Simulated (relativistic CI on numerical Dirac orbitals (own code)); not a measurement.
What each ingredient does to the levels of Ra³⁰⁺

Base calculation: Dirac-Coulomb-Breit CI, KLI orbitals optimised for each configuration, QED by a radiative potential, unscaled Slater integrals.

CI space (outside the closed core [Ar] 3d10): 4s²4p⁶4d¹⁰4f¹², 4s²4p⁶4d¹⁰4f¹¹5s, 4s²4p⁶4d⁹4f¹³, 4s²4p⁶4d¹⁰4f¹⁰5s², 4s²4p⁶4d¹⁰4f¹¹5p, 4s²4p⁶4d¹⁰4f¹⁰5s5p, 4s²4p⁶4d⁸4f¹⁴, 4s²4p⁵4d¹⁰4f¹³, 4s²4p⁶4d⁹4f¹²5s, 4s²4p⁶4d¹⁰4f¹¹5f, 4s²4p⁶4d¹⁰4f¹¹6s, 4s4p⁶4d¹⁰4f¹³, 4s²4p⁴4d¹⁰4f¹⁴, 4s²4p⁶4d¹⁰4f¹¹6p, 4s²4p⁵4d⁹4f¹⁴, 4p⁶4d¹⁰4f¹⁴. Levels of other configurations are missing.

The lowest level and the first level of each name with at least 55 % of one term (blank where a level has no safe partner in the second run):

```tsv
Level	Base (cm⁻¹)	Shift (cm⁻¹)
4s²4p⁶4d¹⁰4f¹² ³H6	0	0
4s²4p⁶4d¹⁰4f¹² ³F4	11788	
4s²4p⁶4d¹⁰4f¹² ³H5	65400	-65400
4s²4p⁶4d¹⁰4f¹² ³F3	82243	-66190
4s²4p⁶4d¹⁰4f¹² ³P0	112666	-35006
4s²4p⁶4d¹⁰4f¹² ³P2	118543	
4s²4p⁶4d¹⁰4f¹² ¹I6	133480	-57987
4s²4p⁶4d¹⁰4f¹² ³H4	141433	
4s²4p⁶4d¹⁰4f¹² ³P1	144488	-66829
4s²4p⁶4d¹⁰4f¹² ¹S0	271607	-97320
4s²4p⁶4d¹⁰4f¹¹5s ⁵I°8	1089229	+836968
4s²4p⁶4d¹⁰4f¹¹5s ⁵I°7	1157408	
4s²4p⁶4d¹⁰4f¹¹5s ³K°8	1207833	+785589
4s²4p⁶4d¹⁰4f¹¹5s ³P°0	1234554	+772563
```

At this charge energies of transitions that change n are usually good to better than 1 %, and those within a shell (Δn = 0) to a few per cent. Terms inside the open d or f shell come out 10 to 20 % too wide with unscaled integrals.

(1) One thing was changed in a second run, which moved the levels as shown. Which?
A. non-relativistic limit
B. QED terms removed
C. Breit term removed
D. configuration mixing switched off

## Answers

(1) A. Non-relativistic limit. Without relativity the fine structure collapses and s electrons lose their extra binding.

LS names give the leading component of a level, which can be under half, so a name can repeat, a term be missing and a line seem to break the LS rules.

Time and hardware: of two timed runs behind this, the shorter needed 2 s of wall time and the longer 3.1 s, on one thread (processor not recorded).
